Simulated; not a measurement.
Breaking the N4–H5 bond in AlH4N (SMILES [NH2][AlH2]) (multiplicity 1 held, fragments rigid). Energies count from the point at 1.008 Å.
Geometry at that point (charge 0, multiplicity 1):
| atom | x (Å) | y (Å) | z (Å) |
|---|---|---|---|
| Al | 0.0120 | -0.2825 | -0.5859 |
| H | -1.2529 | -0.1126 | -1.5124 |
| H | 1.3042 | -1.0927 | -0.9873 |
| N | -0.0207 | 0.4863 | 1.0085 |
| H | -0.7895 | 1.0276 | 1.3727 |
| H | 0.7268 | 0.4464 | 1.6841 |

Restricted levels (R-, RO-) in cc, def2 and unpolarised 6-31G sets keep to the state of the molecule at rest. Unrestricted levels (U-) break spin symmetry where that is lower. Of the coupled-cluster curves, these end over 12 kcal/mol above U-CCSD(T), on another limit or by the restricted method's failure: R-CCSD/cc-pV(D+d)Z. Levels need not reach the same state.

Correlated levels freeze the cores.

Codes used: unnamed code (Gaussian orbitals). Values without a source in brackets are computed.

Energies in eV.

```tsv
R (Å)	R-SCS-MP2/cc-pV(D+d)Z	U-SCS-MP2/cc-pV(D+d)Z	R-CCSD/cc-pV(D+d)Z	R-CCSDT/cc-pV(D+d)Z	R-CCSDT(Q)/cc-pV(D+d)Z
0.807	1.67	1.67	1.66	1.67	1.68
0.907	0.36	0.36	0.35	0.36	0.36
1.008	0.00	0.00	0.00	0.00	0.00
1.109	0.16	0.16	0.16	0.15	0.15
1.210	0.58	0.58	0.58	0.56	0.56
1.361	1.42	1.42	1.41	1.38	1.37
1.512	2.32	2.43	2.28	2.22	2.21
1.765	3.67	4.35	3.55	3.44	3.42
2.017	4.73	5.02	4.49	4.30	4.27
2.319	5.61	5.30	5.21	4.90	4.86
2.722	6.21	5.41	5.69	5.24	5.18
3.227	6.24	5.39	5.91	5.35	5.29
```

Doubts at one or more of the structures used: a restricted determinant that unrestricted orbitals would lower (R-SCS-MP2/cc-pV(D+d)Z, R-CCSD/cc-pV(D+d)Z, R-CCSDT/cc-pV(D+d)Z, R-CCSDT(Q)/cc-pV(D+d)Z); a spin-contaminated determinant (U-SCS-MP2/cc-pV(D+d)Z); other coupled-cluster roots lie near (R-CCSD/cc-pV(D+d)Z, R-CCSDT/cc-pV(D+d)Z, R-CCSDT(Q)/cc-pV(D+d)Z).

The program is an electronic-structure code.
